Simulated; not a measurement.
Reactions of `BC(B)=C`.

Calculated with an electronic-structure code (gas phase, PBE0-D4/def2-TZVP geometries, no zero-point term in ΔE). CBS: MP2 limit from def2 TZ/QZ plus the TZ coupled-cluster correction, frozen cores. This one scheme is used for every species. DFT in def2-TZVPP. B3LYP here is the variant with VWN-RPA as its local correlation; programs differ in this. One conformer a species, not always the lowest.

```csv
reaction,ωB97M-V (kcal/mol),CCSD/CBS(def2) (kcal/mol),B3LYP-D4 (kcal/mol)
`BC(B)=C` + `C=C[SiH3]` → `B/C=C/[SiH3]` + `BC=C`,-1.5,-1.5,-2.3
`BC(B)=C` + `O1[SiH2]P1` → `B[SiH]1OP1` + `BC=C`,5.0,5.1,2.7
`BC(B)=C` + `O[SiH](S)Cl` → `BO[SiH](S)Cl` + `BC=C`,-28.1,-28.0,-29.2
`BC(B)=C` + `CC(N)F` → `BNC(C)F` + `BC=C`,-30.3,-29.8,-30.7
`BC(B)=C` + `C1N[SiH2]1` → `BC(=C)N1C[SiH2]1` + BH₃,11.9,12.6,9.4
```

Question: Give the CCSD(T)/CBS values in the same order. (Estimate.)

Answer: The calculation gave: -1.6, 4.1, -27.8, -30.0, 11.9 kcal/mol.

Largest T1 diagnostic: 0.021, for `B[SiH]1OP1`.

Wall-clock times of runs on species here: PBE0-D4/def2-TZVP vibrational analysis (11 runs), 3.5 s to 3.2 min each. They ran on 2 to 4 threads of various AMD EPYC and Arm Neoverse processors (where recorded). Some shared hosts; development build.
